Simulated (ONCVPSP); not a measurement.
## What one change does to a pseudopotential (uranium, ONCV)

```
Element                 : uranium
Generator               : ONCVPSP 4.0.1
Type                    : optimised norm-conserving Vanderbilt (ONCV)
Functional              : PBE
Relativity              : scalar-relativistic
Frozen core             : [Xe] 4f14 5d10
Valence charge          : 14
Reference configuration : 5f3 6s2 6p6 6d1 7s1 (charge +1)
Partial waves           : 6s+7s: rc 2.80 bohr, ncon 4, nbas 7, qcut 3.3 1/bohr, 2 projectors; 6p: rc 2.75 bohr, ncon 5, nbas 9, qcut 4.3 1/bohr, 1 projector; 6d: rc 4.00 bohr, ncon 3, nbas 7, qcut 3.5 1/bohr, 1 projector; 5f: rc 2.00 bohr, ncon 4, nbas 8, qcut 9.2 1/bohr, 1 projector
Local potential         : polynomial inside 1.50 bohr (lpopt 5, dvloc0 3 Ha)
Core correction         : none
```

Change: s: rc 1.9.

Cutoffs: the cutoffs (Ha) at which the residual kinetic energy of the hardest occupied pseudo-wave falls to 1 and 0.1 mHa per electron; they do not see the model core or the augmentation charge, which bear on the density cutoff. Errors are all-electron minus pseudo energies relative to the spin-unpolarised reference configuration.

Predict the effect on cutoff, ghosts and configuration errors.

The potential gets neither clearly harder nor softer (31 Ha and 35 Ha → 32 Ha and 39 Ha); the lowest positive-energy flag moves from s at 10.4 eV to s at 62.5 eV; of the 4 tests that both files solve, the error grows in 1 and shrinks in 0 by more than 15 % and 0.3 meV (median size 20.9 → 18.3 meV); neither file shows a bound ghost.

| quantity | base | changed |
| --- | --- | --- |
| cutoff, loose | 31 Ha | 32 Ha |
| cutoff, tight | 35 Ha | 39 Ha |
| loose cutoff by channel | s 4.2 Ha, p 4.8 Ha, d 4.0 Ha, f 31 Ha | s 32 Ha, p 4.8 Ha, d 4.0 Ha, f 31 Ha |
| bound ghosts | none | none |
| GHOST(+) flags under 300 eV | s at 10.4 eV | s at 62.5 eV |
| error for 5f3 6s2 6p6 6d1 7s2, meV [ΔE -6.71 eV] | +2.4 | +2.8 |
| error for 5f3 6s2 6p6 6d1 7s0, meV [ΔE 12.05 eV] | -9.7 | -8.3 |
| error for 5f3 6s2 6p6 6d0 7s0, meV [ΔE 30.19 eV] | +32 | +28 |
| error for 5f3 6s2 6p6 6d0 7s2 7p1, meV [ΔE -5.11 eV] | +166 | +171 |
| p: phases at 2.79 bohr within 0.05 rad from the reference energy up to (Ha; the scan ends near 5) | -0.3 | -0.3 |
| d: phases at 4.07 bohr within 0.05 rad from the reference energy up to (Ha; the scan ends near 5) | 0.2 | 0.2 |
| f: phases at 2.03 bohr within 0.05 rad from the reference energy up to (Ha; the scan ends near 5) | 1.0 | 1.0 |

The phases are scanned on a grid, which can step over a narrow ghost, so a range of agreement may be shorter than given.

Time and hardware: of two timed runs behind this, the shorter took 3.8 s of wall time and the longer 4.1 s, on one thread (processor not recorded).
